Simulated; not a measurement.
## Nudged elastic band run: W₉Se₁₉

The input (input.yaml):

```yaml
crystal:
  lattice:
    - [9.96, 0.0, 0.0]
    - [-4.98, 8.625613, 0.0]
    - [0.0, 0.0, 16.15]
  atoms:
    - { symbol: W, position: [0.00079374, -0.00539606, 0.15792349] }
    - { symbol: Se, position: [0.22546886, 0.10698308, 0.2604103] }
    - { symbol: Se, position: [0.22549576, 0.10694325, 0.05537334] }
    - { symbol: W, position: [0.00666882, 0.32572588, 0.15792219] }
    - { symbol: Se, position: [0.22557435, 0.43956902, 0.26211568] }
    - { symbol: Se, position: [0.22664255, 0.44103336, 0.05408869] }
    - { symbol: W, position: [0.00666115, 0.66924919, 0.15808843] }
    - { symbol: Se, position: [0.22565987, 0.7745466, 0.26223287] }
    - { symbol: Se, position: [0.22645128, 0.77398696, 0.05412339] }
    - { symbol: W, position: [0.33781765, -0.00542875, 0.15795828] }
    - { symbol: Se, position: [0.5579226, 0.10677011, 0.26219959] }
    - { symbol: Se, position: [0.55839353, 0.1059144, 0.05410843] }
    - { symbol: W, position: [0.33780414, 0.33163328, 0.15793489] }
    - { symbol: Se, position: [0.55790051, 0.43958451, 0.26218248] }
    - { symbol: Se, position: [0.55843016, 0.44099371, 0.05416113] }
    - { symbol: W, position: [0.33435932, 0.66149659, 0.15855444] }
    - { symbol: Se, position: [0.55877044, 0.77369909, 0.26115261] }
    - { symbol: Se, position: [0.55878191, 0.77360789, 0.05605471] }
    - { symbol: W, position: [0.6709755, -0.00195131, 0.15852217] }
    - { symbol: Se, position: [0.89284921, 0.10678316, 0.26210479] }
    - { symbol: Se, position: [0.89143342, 0.10579197, 0.05406839] }
    - { symbol: W, position: [0.66315306, 0.32575755, 0.15804897] }
    - { symbol: Se, position: [0.89224283, 0.44004807, 0.25591112] }
    - { symbol: Se, position: [0.89212137, 0.44031046, 0.05807619] }
    - { symbol: W, position: [0.67098058, 0.66143692, 0.1585784] }
    - { symbol: Se, position: [0.89284427, 0.77455222, 0.26220126] }
    - { symbol: Se, position: [0.8914481, 0.77393086, 0.05416461] }
    - { symbol: Se, position: [-0.10695227, 0.438191, 0.39706356] }
basis:
  ecutwfc: 420.0
kpoints:
  mp_grid: { grid: [1, 1, 1] }
hamiltonian:
  xc: pbe
scf:
  occupations: { method: gaussian, width: 0.05 }
  lower_state_search: "off"
neb:
  images: 3
  f_tol: 0.05
  initial_path: linear
  max_iterations: 80
  optimiser: fire
  spring: 10.0
  final_atoms:
    - { symbol: W, position: [0.00430883, -0.00195131, 0.15852217] }
    - { symbol: Se, position: [0.22618254, 0.10678316, 0.26210479] }
    - { symbol: Se, position: [0.22476675, 0.10579197, 0.05406839] }
    - { symbol: W, position: [-0.00351361, 0.32575755, 0.15804897] }
    - { symbol: Se, position: [0.22557616, 0.44004807, 0.25591112] }
    - { symbol: Se, position: [0.2254547, 0.44031046, 0.05807619] }
    - { symbol: W, position: [0.00431391, 0.66143692, 0.1585784] }
    - { symbol: Se, position: [0.2261776, 0.77455222, 0.26220126] }
    - { symbol: Se, position: [0.22478143, 0.77393086, 0.05416461] }
    - { symbol: W, position: [0.33412707, -0.00539606, 0.15792349] }
    - { symbol: Se, position: [0.55880219, 0.10698308, 0.2604103] }
    - { symbol: Se, position: [0.55882909, 0.10694325, 0.05537334] }
    - { symbol: W, position: [0.34000215, 0.32572588, 0.15792219] }
    - { symbol: Se, position: [0.55890768, 0.43956902, 0.26211568] }
    - { symbol: Se, position: [0.55997588, 0.44103336, 0.05408869] }
    - { symbol: W, position: [0.33999448, 0.66924919, 0.15808843] }
    - { symbol: Se, position: [0.5589932, 0.7745466, 0.26223287] }
    - { symbol: Se, position: [0.55978461, 0.77398696, 0.05412339] }
    - { symbol: W, position: [0.67115098, -0.00542875, 0.15795828] }
    - { symbol: Se, position: [0.89125593, 0.10677011, 0.26219959] }
    - { symbol: Se, position: [0.89172686, 0.1059144, 0.05410843] }
    - { symbol: W, position: [0.67113747, 0.33163328, 0.15793489] }
    - { symbol: Se, position: [0.89123384, 0.43958451, 0.26218248] }
    - { symbol: Se, position: [0.89176349, 0.44099371, 0.05416113] }
    - { symbol: W, position: [0.66769265, 0.66149659, 0.15855444] }
    - { symbol: Se, position: [0.89210377, 0.77369909, 0.26115261] }
    - { symbol: Se, position: [0.89211524, 0.77360789, 0.05605471] }
    - { symbol: Se, position: [0.22638106, 0.438191, 0.39706356] }
  order_check: true
```

Launched with:

```bash
$ dft run input.yaml --threads 4 --pin off --max-ram 10240MiB --backend cpu --events-out ev --progress --plain --runs-dir out
```

Output, in part (warnings, iteration lines):

```
NEB end point (image 0): max|allowed force component| = 1.141e-2 eV/Å (the criterion of neb.relax_end_points is 1.000e-2)
NEB end point (image 4): max|allowed force component| = 1.141e-2 eV/Å (the criterion of neb.relax_end_points is 1.000e-2)
NEB iter   1: max|band force component| = 8.139e-1 eV/Å  barrier→ = 1.2081 eV  barrier← = 1.2081 eV  Δτ_max = 0.0165 Å  (67 SCF iters)
NEB iter   2: max|band force component| = 6.454e-1 eV/Å  barrier→ = 1.1892 eV  barrier← = 1.1892 eV  Δτ_max = 0.0286 Å  (32 SCF iters)
NEB iter   3: max|band force component| = 3.843e-1 eV/Å  barrier→ = 1.1669 eV  barrier← = 1.1669 eV  CI = image 2  Δτ_max = 0.0322 Å  (37 SCF iters)
NEB iter   4: max|band force component| = 4.004e-1 eV/Å  barrier→ = 1.1484 eV  barrier← = 1.1484 eV  CI = image 2  Δτ_max = 0.0066 Å  (36 SCF iters)
NEB iter   5: max|band force component| = 3.196e-1 eV/Å  barrier→ = 1.1410 eV  barrier← = 1.1410 eV  CI = image 2  Δτ_max = 0.0132 Å  (32 SCF iters)
NEB iter   6: max|band force component| = 2.996e-1 eV/Å  barrier→ = 1.1319 eV  barrier← = 1.1319 eV  CI = image 2  Δτ_max = 0.0199 Å  (34 SCF iters)
NEB iter   7: max|band force component| = 2.716e-1 eV/Å  barrier→ = 1.1228 eV  barrier← = 1.1228 eV  CI = image 2  Δτ_max = 0.0055 Å  (34 SCF iters)
NEB iter   8: max|band force component| = 2.717e-1 eV/Å  barrier→ = 1.1188 eV  barrier← = 1.1188 eV  CI = image 2  Δτ_max = 0.0110 Å  (27 SCF iters)
NEB iter   9: max|band force component| = 2.707e-1 eV/Å  barrier→ = 1.1134 eV  barrier← = 1.1134 eV  CI = image 2  Δτ_max = 0.0163 Å  (31 SCF iters)
NEB iter  10: max|band force component| = 2.667e-1 eV/Å  barrier→ = 1.1074 eV  barrier← = 1.1074 eV  CI = image 2  Δτ_max = 0.0206 Å  (32 SCF iters)
NEB iter  11: max|band force component| = 2.585e-1 eV/Å  barrier→ = 1.0998 eV  barrier← = 1.0998 eV  CI = image 2  Δτ_max = 0.0241 Å  (30 SCF iters)
NEB iter  12: max|band force component| = 2.465e-1 eV/Å  barrier→ = 1.0915 eV  barrier← = 1.0915 eV  CI = image 2  Δτ_max = 0.0273 Å  (33 SCF iters)
NEB iter  13: max|band force component| = 2.321e-1 eV/Å  barrier→ = 1.0845 eV  barrier← = 1.0845 eV  CI = image 2  Δτ_max = 0.0333 Å  (33 SCF iters)
NEB iter  14: max|band force component| = 2.156e-1 eV/Å  barrier→ = 1.0775 eV  barrier← = 1.0775 eV  CI = image 2  Δτ_max = 0.0390 Å  (33 SCF iters)
NEB iter  15: max|band force component| = 1.977e-1 eV/Å  barrier→ = 1.0706 eV  barrier← = 1.0706 eV  CI = image 2  Δτ_max = 0.0450 Å  (33 SCF iters)
NEB iter  16: max|band force component| = 1.767e-1 eV/Å  barrier→ = 1.0637 eV  barrier← = 1.0637 eV  CI = image 2  Δτ_max = 0.0518 Å  (32 SCF iters)
NEB iter  17: max|band force component| = 1.611e-1 eV/Å  barrier→ = 1.0562 eV  barrier← = 1.0562 eV  CI = image 2  Δτ_max = 0.0595 Å  (32 SCF iters)
NEB iter  18: max|band force component| = 1.687e-1 eV/Å  barrier→ = 1.0470 eV  barrier← = 1.0470 eV  CI = image 2  Δτ_max = 0.0690 Å  (32 SCF iters)
NEB iter  19: max|band force component| = 1.514e-1 eV/Å  barrier→ = 1.0370 eV  barrier← = 1.0370 eV  CI = image 2  Δτ_max = 0.0790 Å  (33 SCF iters)
NEB iter  20: max|band force component| = 1.010e-1 eV/Å  barrier→ = 1.0266 eV  barrier← = 1.0266 eV  CI = image 2  Δτ_max = 0.0882 Å  (33 SCF iters)
NEB iter  21: max|band force component| = 7.480e-2 eV/Å  barrier→ = 1.0201 eV  barrier← = 1.0201 eV  CI = image 2  Δτ_max = 0.0916 Å  (34 SCF iters)
NEB iter  22: max|band force component| = 9.582e-2 eV/Å  barrier→ = 1.0211 eV  barrier← = 1.0211 eV  CI = image 2  Δτ_max = 0.0026 Å  (34 SCF iters)
NEB iter  23: max|band force component| = 8.770e-2 eV/Å  barrier→ = 1.0205 eV  barrier← = 1.0205 eV  CI = image 2  Δτ_max = 0.0051 Å  (24 SCF iters)
NEB iter  24: max|band force component| = 7.217e-2 eV/Å  barrier→ = 1.0202 eV  barrier← = 1.0202 eV  CI = image 2  Δτ_max = 0.0020 Å  (25 SCF iters)
NEB iter  25: max|band force component| = 6.717e-2 eV/Å  barrier→ = 1.0200 eV  barrier← = 1.0200 eV  CI = image 2  Δτ_max = 0.0039 Å  (18 SCF iters)
NEB iter  26: max|band force component| = 5.768e-2 eV/Å  barrier→ = 1.0198 eV  barrier← = 1.0198 eV  CI = image 2  Δτ_max = 0.0055 Å  (21 SCF iters)
NEB iter  27: max|band force component| = 4.459e-2 eV/Å  barrier→ = 1.0196 eV  barrier← = 1.0196 eV  CI = image 2  Δτ_max = 0.0000 Å  (448 SCF iters)
```

It converged. By the program's own check the climbing image is a first-order saddle point (lowest curvatures found: -3.11 and 0.71 eV/Å²). Limits of this set-up: coarse k mesh, slab without dipole correction, a typed lattice constant that wasn't relaxed here.

Final band (atoms are numbered from 1 in the order of the input):

```csv
image,path coordinate (Å),energy (eV),Se23–Se28 (Å),Se5–Se28 (Å)
0,0.00,0.00,2.28,3.96
1,0.89,0.26,2.33,3.33
2,1.79,1.02,2.84,2.82
3,2.69,0.25,3.35,2.33
4,3.59,0.00,3.99,2.28
```

Run time: 17 min on 4 threads of Intel(R) Xeon(R) Platinum 8259CL CPU @ 2.50GHz (Skylake/Cascade Lake), with other jobs on the host, peak memory 3 GiB.
